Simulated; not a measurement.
Values are calculated unless marked as measured or tabulated.
The francium ion Fr2+, configuration [Xe] 4f14 5d8 6s2 6p5 7p2 (not the ground configuration). Level of theory: Dirac Kohn-Sham, PBEsol, spin-unpolarised, spherical densities, point nucleus; open shells fill j = l - 1/2 first (a radial shooting solver on a logarithmic mesh with Libxc functionals).

Unscreened Slater integrals over Kohn-Sham orbitals (eV). Large and small components are both included. Empty in this configuration: 7p3/2.

| integral | value |
|---|---|
| F0(7p1/2,7p1/2) | 5.8674 |
| F0(7p1/2,6p3/2) | 7.1278 |
| G2(7p1/2,6p3/2) | 0.57062 |
| F0(7p1/2,6p1/2) | 7.2241 |
| G0(7p1/2,6p1/2) | 0.37075 |
| F0(7p1/2,6s1/2) | 7.3161 |
| G1(7p1/2,6s1/2) | 0.59277 |
| F0(7p1/2,7p3/2) | 5.6324 |
| G2(7p1/2,7p3/2) | 3.0437 |
| F0(6p3/2,6p3/2) | 12.171 |
| F2(6p3/2,6p3/2) | 6.6894 |
| F0(6p3/2,6p1/2) | 12.748 |
| G2(6p3/2,6p1/2) | 6.7242 |
| F0(6p3/2,6s1/2) | 13.280 |
| G1(6p3/2,6s1/2) | 8.0802 |
| F0(6p3/2,7p3/2) | 6.6750 |
| F2(6p3/2,7p3/2) | 1.9823 |
| G0(6p3/2,7p3/2) | 0.35927 |
| G2(6p3/2,7p3/2) | 0.51375 |
| F0(6p1/2,6p1/2) | 13.459 |
| F0(6p1/2,6s1/2) | 14.130 |
| G1(6p1/2,6s1/2) | 9.6902 |
| F0(6p1/2,7p3/2) | 6.7606 |
| G2(6p1/2,7p3/2) | 0.53951 |
| F0(6s1/2,6s1/2) | 14.952 |
| F0(6s1/2,7p3/2) | 6.8421 |
| G1(6s1/2,7p3/2) | 0.66921 |
| F0(7p3/2,7p3/2) | 5.4361 |
| F2(7p3/2,7p3/2) | 3.0428 |

Run time: the calculation behind this needed 0.27 s of wall time on one thread (processor not recorded).
